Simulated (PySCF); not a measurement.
# What settings do to a single point of Pb2OF2

The sound run of Pb2OF2 (singlet) uses PySCF 2.14.0, RKS PBE0, Pb def2-SVP with ECP60, O def2-SVP, F def2-SVP; non-relativistic Hamiltonian with scalar-relativistic core potentials where named; density fitting; no spin-orbit coupling, grid (50, 194), threshold 1e-8 Eh and 55 cycles, at the relaxed geometry:

```xyz
5

Pb    0.2503    0.6022    2.0364
Pb    0.2503    0.6022   -2.0364
O     0.4168    1.0031    0.0000
F    -0.5410   -1.3018    1.9671
F    -0.5410   -1.3018   -1.9671
```

There Pb1 has a Mulliken charge of 0.87 e and the dipole about the centre of mass is 5.96 D. Each run below changes one thing and starts from free metal ions and neutral atoms unless it says otherwise; with 55 cycles, smearing, a level shift and second-order steps follow where DIIS fails, and their cycles count. Energy shifts count from the sound run.

```
                                                       change    outcome  cycles  energy shift (eV)  largest force component (eV/Å)  charge on Pb1 (e)  dipole about the centre of mass (D)
                                       all coordinates × 1.12  converged      16               1.73                            3.14               0.86                                 8.12
start from a density of up to 30 smeared cycles (not counted)  converged       7             0.0000                            0.01               0.87                                 5.96
             charge changed by +5, spin kept, limit 80 cycles    refused       –                  –                               –                  –                                    –
                          spin (2S) set to 3, limit 88 cycles    refused       –                  –                               –                  –                                    –
                                              threshold 1e-06  converged      13             0.0000                            0.01               0.87                                 5.96
```

Task: How does the run with this change end: grid (99, 590)?

Result: outcome converged, cycles 15, energy shift (eV) 0.0074, largest force component (eV/Å) 0.02, charge on Pb1 (e) 0.87, dipole about the centre of mass (D) 5.96.

Forces carry noise of the integration grid, about 0.01 to 0.03 eV/Å.

A rough frequency check found unstable modes, so the relaxed geometry is probably a saddle point.

Time and hardware: 7 of the runs behind this (PySCF; inputs of 5 atoms) took 4.6 s to 2.2 min of wall time each (median 12 s), on 2 threads of Arm Neoverse N1. The hosts were shared, so the times are rough.
